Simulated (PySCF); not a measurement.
# Two probes of the same atoms: core binding energy and nuclear shielding

Species: C6H9FO2.
Numbering: `[CH3:1][C@@H:2]1[O:3][CH2:4][CH2:5][C:6](=[O:7])[C@H:8]1[F:9]`

Binding energies: PySCF, delta-SCF UKS SCAN, pcX-2 on the ionised atom, pcseg-1 elsewhere, spin-free X2C. Shieldings: GIAO PBE0/pcSseg-1, non-relativistic, same geometry.

| atom | C 1s (eV) |
| --- | --- |
| C1 | 290.97 |
| C2 | 292.63 |
| C4 | 292.71 |
| C5 | 291.30 |
| C6 | 293.38 |
| C8 | 293.18 |

Question: What are the absolute isotropic shieldings of these atoms?

Answer: 
```tsv
atom	environment	C 1s (eV)	isotropic shielding (ppm)
C1	methyl carbon	290.97	164.4
C5	sp3 carbon next to a carbonyl	291.30	139.7
C2	sp3 carbon bound to oxygen	292.63	104.5
C4	sp3 carbon bound to oxygen	292.71	115.7
C8	sp3 C–F carbon	293.18	88.1
C6	ketone carbonyl carbon	293.38	-20.7
```

Question: Among the listed atoms, is the one with the highest binding energy also the least shielded?

Answer: Yes: C6 has both (293.38 eV, -20.7 ppm).

Over these 6 sites the two quantities correlate at r = -0.80. By binding energy: C1 < C5 < C2 < C4 < C8 < C6. By shielding: C6 < C8 < C2 < C4 < C5 < C1.

Isolated species at its PBE0-D3(BJ)/def2-SVP geometry (one conformer only).

Of two timed runs behind this (inputs of 18 atoms), the shorter needed 52 s of wall time and the longer 4.6 min, on one thread of Arm Neoverse N1. Of these: PBE0/pcSseg-1 NMR shielding, 52 s. The hosts were shared, so the times are rough.
